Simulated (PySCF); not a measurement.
# Solvent effects on NMR parameters

Atom-mapped SMILES (the numbers label the heavy atoms): `[BH2:1][B:2]([CH3:3])[CH3:4]`. Each H is labelled by its parent atom.

GIAO PBE0/pcSseg-1 in PySCF 2.14.0 with density-fitted response routines on one PBE0-D3(BJ)/def2-SVP conformer, non-relativistic, equivalent nuclei averaged. Solvents enter as an IEF-PCM continuum (cyclohexane with ε = 2.0, chloroform with ε = 4.7) around the gas-phase geometry. Shifts are referred to BF3·OEt2, TMS computed in the same medium.

Gas phase, δ in ppm: B1 107.2, B2 103.8, C3/C4 13.0, H(B1) 9.79, H(C3)/H(C4) 1.02. Dipole moment 0.74 D.

(1) How does each δ change in the continuum?

(2) Which nuclei move most (in ppm), and what does the model miss?

Answers

(1) 
```csv
atoms,environment,"Δδ, cyclohexane","Δδ, chloroform"
B1,"boron bonded to B, 2 H",-0.2,-0.4
B2,"boron bonded to 2 C, B",+0.2,+0.4
C3/C4,methyl carbon bonded to B,+0.2,+0.3
H(B1),hydrogen on a boron bonded to B,-0.04,-0.08
H(C3)/H(C4),hydrogen on a methyl carbon bonded to B,+0.01,+0.02
```

Changes are relative to the gas phase. The dipole moment becomes 0.82 D in cyclohexane, 0.88 D in chloroform.

(2) B1 (boron bonded to B, 2 H, -0.4 ppm) and B2 (boron bonded to 2 C, B, +0.4 ppm) and C3/C4 (methyl carbon bonded to B, +0.3 ppm) in chloroform. A continuum only polarises the solute; specific hydrogen bonds, the anisotropy of aromatic solvents and changes of geometry or conformer are outside it.

Timing: 3 timed runs behind this (PBE0/pcSseg-1 NMR shielding; inputs of 12 atoms) took 5 to 16 s of wall time each, on one thread (processor not recorded).
